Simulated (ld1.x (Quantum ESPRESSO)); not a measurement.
# An all-electron radial function and its pseudo partner (Th)

Columns: radius, all-electron u(r) and pseudo u(r) of the 7s shell (level -4.41 eV) of thorium in the configuration [Xe] 4f14 5d10 6s2 5f0 6p6 6d2 7s2 7p0; PBE, scalar-relativistic, TM semilocal scheme, ld1.x (Quantum ESPRESSO) 7.5.

```csv
r (bohr),all-electron,pseudo
0.173,-0.0123,0.0088
0.345,-0.0407,0.0181
0.518,0.1773,0.0286
0.690,0.1102,0.0408
0.862,-0.0806,0.0554
1.035,-0.2303,0.0734
1.208,-0.2860,0.0957
1.380,-0.2586,0.1228
1.553,-0.1757,0.1558
1.725,-0.0647,0.1947
1.898,0.0554,0.2398
2.070,0.1700,0.2896
2.242,0.2725,0.3424
2.415,0.3600,0.3960
2.588,0.4309,0.4467
2.760,0.4854,0.4911
2.932,0.5257,0.5271
3.105,0.5532,0.5535
3.278,0.5699,0.5699
3.450,0.5771,0.5771
3.623,0.5765,0.5765
3.795,0.5696,0.5696
3.968,0.5575,0.5575
4.140,0.5414,0.5414
4.312,0.5221,0.5221
4.485,0.5005,0.5005
```

**Question.** How many radial nodes do the two functions have?

**Answer.** The all-electron 7s function has n − l − 1 = 6 (the table is too coarse to show those close to the nucleus); the pseudo-wave has 0, since the states of the same l below it are removed with the core.

**Question.** At about which radius was the pseudo-wave matched?

**Answer.** 3.45 bohr. The columns agree to 0.0005 from 3.10 bohr on; several derivatives are matched, so the curves merge somewhat inside the radius.

**Question.** Is the pseudo-wave norm-conserving?

**Answer.** Yes: the TM semilocal scheme keeps the norm inside the radius equal to the all-electron one, which fixes the energy derivative of the logarithmic derivative at the level.

The calculation behind this took 3.1 s (wall time) on one thread (processor not recorded).
